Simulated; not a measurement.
Cl₃OTa (SMILES [O]=[Ta]([Cl])([Cl])[Cl]), singlet, at a GFN2-xTB geometry (such geometries of metal compounds can be far from the true shape) (core potentials on Ta).

Here is a job for the program.
Input:
```yaml
crystal:
  periodic: [false, false, false]
  atoms:
    - {symbol: Ta, position_ang: [0.15665099, 0.08849969, -0.15002696]}
    - {symbol: O, position_ang: [1.28874592, 0.72807464, -1.23425093]}
    - {symbol: Cl, position_ang: [1.08693711, -0.91589593, 1.59030402]}
    - {symbol: Cl, position_ang: [-1.17072286, -1.42716546, -1.06863054]}
    - {symbol: Cl, position_ang: [-1.19536069, 1.62040996, 0.70338389]}
basis:
  gaussian:
    orbitals: def2-SVP
hamiltonian:
  xc: b3lyp
```

### Question
What does this run give for the number of basis functions, total energy?

### Answer

| Item | Value |
|---|---|
| number of basis functions | 100 |
| total energy | -1512.6694 Eh |
